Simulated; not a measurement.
`[OH][GeH]([F])[S][SiH3]` + CH₃OH → `C[O][GeH]([OH])[F]` + `[SiH3]S`  (ligand exchange at a Ge–S bond)

Program: an electronic-structure code. Geometries: PBE0-D4/def2-TZVP. ΔE: electronic, gas phase. CBS: MP2 limit from def2 TZ/QZ plus the TZ coupled-cluster correction, frozen cores. This one scheme is used for every species. DFT in def2-TZVPP. For Ge outer-core shells are correlated without core-valence functions, which leaves a few kJ/mol of doubt a bond. Scalar relativity is left out up to krypton. Each species was taken in one conformer, which may not be the lowest.

```csv
species,r2SCAN energy (Eh)
`[OH][GeH]([F])[S][SiH3]`,-2942.84392
CH₃OH,-115.70575
`C[O][GeH]([OH])[F]`,-2368.47403
`[SiH3]S`,-690.07116
```

(1) Work out ΔE.

Largest T1 diagnostic among the species: 0.012.

## Answers

(1) ΔE = (-2368.47403) + (-690.07116) − (-2942.84392) − (-115.70575) = 0.00448 Eh = +11.8 kJ/mol. CCSD(T)/CBS gives +11.2 kJ/mol.

The D4 term adds +6.4 kJ/mol with B3LYP and +3.5 kJ/mol with PBE0; it sums over pairs of atoms, weighted by their polarisabilities, and B3LYP, whose exchange is more repulsive, gets the larger term. In def2-TZVPP, CCSD(T) changes the Hartree–Fock value by +9.0 kJ/mol (the triples alone add +2.1 kJ/mol) and MP2 changes it by +12.4 kJ/mol.

B3LYP here is the variant with VWN-RPA as its local correlation; programs differ in this.

Wall-clock times of runs on species here (6 to 10 atoms): PBE0-D4/def2-TZVPP single point (4 runs), 1.2 to 4.9 s each on 2 to 4 threads; PBE0-D4/def2-TZVP vibrational analysis (2 runs), 28 to 29 s each on 2 threads. They ran on AMD EPYC 7R13 or Arm Neoverse V1 (where recorded). Some hosts were shared, and the program was a development build.
